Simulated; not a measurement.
Bi VII, configuration [Kr] 4d10 4f14 5s2 5p5 5d10 (not the ground configuration). All-electron calculation, scalar-relativistic Kohn-Sham, PBE, spin-polarised, spherical densities, finite nucleus; open shells are filled with parallel spins first (spin-orbit coupling, left out, can overturn this in heavy ions); Fermi nuclear charge, rms radius 5.5211 fm. Program: a radial shooting solver on a logarithmic mesh with Libxc functionals.

Radial electron density D(r) = 4 pi r^2 rho(r):

r (bohr),D(r) (e/bohr),spin D(r)
0.002422,42.30,0.000144
0.002775,49.49,0.000238
0.003205,57.90,0.000397
0.003672,66.46,0.000632
0.004207,75.43,0.000995
0.004858,85.05,0.00159
0.005566,93.85,0.00245
0.006377,101.9,0.00373
0.007364,108.9,0.00575
0.008437,113.7,0.00856
0.009666,116.1,0.0126
0.01116,116.1,0.0185
0.01279,113.8,0.0262
0.01465,109.9,0.0362
0.01692,105.6,0.0496
0.01939,103.1,0.0647
0.02221,103.9,0.0811
0.02565,109.6,0.0978
0.02939,119.8,0.110
0.03367,133.1,0.114
0.03889,147.1,0.106
0.04455,156.1,0.0843
0.05104,157.6,0.0526
0.05848,150.9,0.0204
0.06753,138.2,0.00308
0.07737,127.3,0.0198
0.08864,123.9,0.0747
0.1024,130.6,0.157
0.1173,141.9,0.216
0.1344,148.4,0.211
0.1552,141.2,0.126
0.1778,121.3,0.0213
0.2037,98.64,-0.00902
0.2352,85.16,0.111
0.2695,87.17,0.319
0.3088,96.36,0.459
0.3566,100.1,0.384
0.4086,90.40,0.148
0.4681,70.86,-0.0145
0.5406,49.31,0.150
0.6193,35.47,0.642
0.7096,28.94,1.22
0.8195,26.16,1.58
0.9388,23.49,1.50
1.076,19.20,1.13
1.232,13.86,0.670
1.423,8.482,0.292
1.63,4.609,0.0952
1.868,2.149,0.0165
2.157,0.7956,-0.00349
2.472,0.2534,-0.00359
2.832,0.06348,-0.00145
3.27,0.01076,-0.000334
3.747,0.001438,-0.0000555

D(r) has 4 maxima, at r = 0.0104, 0.0490, 0.135, 0.345 bohr, and minima at 0.0202, 0.0872, 0.247 bohr, inside which lie 1.86, 11.02, 30.14 electrons.

Run time: the calculation behind this took 0.2 s (wall time) on one thread (processor not recorded).
